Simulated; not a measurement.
The francium ion Fr26+, 61 electrons, occupied as [Kr] 4d10 4f14 5s1.

All-electron calculation, non-relativistic Kohn-Sham, PBE, spin-polarised, spherical densities, point nucleus; open shells are filled with parallel spins first (spin-orbit coupling, left out, can overturn this in heavy ions); relativity is left out, which matters for an element this heavy. Program: a radial shooting solver on a logarithmic mesh with Libxc functionals.

Energy parts (hartree):
part                       energy
total                 -22200.5445
kinetic                22196.7877
electron-nucleus      -51174.1817
Hartree                 7149.7908
exchange-correlation    -372.9413

Orbitals (lengths in bohr, moments of r in powers of bohr; r(max) is where P^2 peaks; r(90%) holds 90 % of the orbital's charge):
orbital	occ.	eigenvalue (hartree)	r(max)	r(90%)	<1/r>	<r>
1s up	1	-3310.788	0.01154	0.0309	86.45	0.01739
1s down	1	-3310.777	0.01154	0.0309	86.45	0.01739
2s up	1	-586.9914	0.06255	0.112	20.45	0.07292
2s down	1	-586.9846	0.06255	0.112	20.45	0.07292
2p up	3	-567.6176	0.04844	0.0992	20.49	0.06153
2p down	3	-567.6106	0.04844	0.0992	20.49	0.06153
3s up	1	-162.3465	0.1696	0.265	8.014	0.1823
3s down	1	-162.3396	0.1696	0.265	8.014	0.1823
3p up	3	-152.9958	0.1591	0.257	7.976	0.1731
3p down	3	-152.9887	0.1591	0.257	7.976	0.1731
3d up	5	-135.5624	0.1243	0.232	7.921	0.1503
3d down	5	-135.5557	0.1243	0.232	7.921	0.1503
4s up	1	-56.47114	0.3715	0.555	3.615	0.3900
4s down	1	-56.45307	0.3716	0.554	3.616	0.3899
4p up	3	-52.23372	0.3686	0.561	3.539	0.3900
4p down	3	-52.21485	0.3686	0.560	3.541	0.3899
4d up	5	-44.37331	0.3567	0.570	3.390	0.3872
4d down	5	-44.35343	0.3567	0.570	3.391	0.3870
4f up	7	-33.58159	0.3055	0.577	3.152	0.3749
4f down	7	-33.56134	0.3055	0.576	3.154	0.3744
5s up	1	-27.40300	0.7362	1.03	1.845	0.7447
5s down	0	-27.30408	0.7361	1.03	1.846	0.7441

The highest occupied level is 5s up at -745.67 eV. The spin density at the nucleus is 445.1 e/bohr^3 (1s 0.9, 2s 0.3, 3s 0.2, 4s -0.8, 5s 444.5). Summed over all electrons, <r^2> = 6.576 bohr^2, which gives a Langevin (diamagnetic) susceptibility term of -5.21 x 10^-6 cm^3/mol. Virial ratio -V/T = 2.00017. Spin moment in Bohr magnetons: 1. For comparison, the ionisation energy in NIST's Atomic Spectra Database is 850 eV (theoretical). In exact Kohn-Sham theory the highest level is minus the ionisation energy, but local and semilocal functionals leave it too shallow, through self-interaction and a potential that decays too fast; potentials with the right tail come closer. The electron density at the nucleus is 4.742e+05 e/bohr^3.

Cost: the run behind this needed 0.13 s of wall time on one thread (processor not recorded).
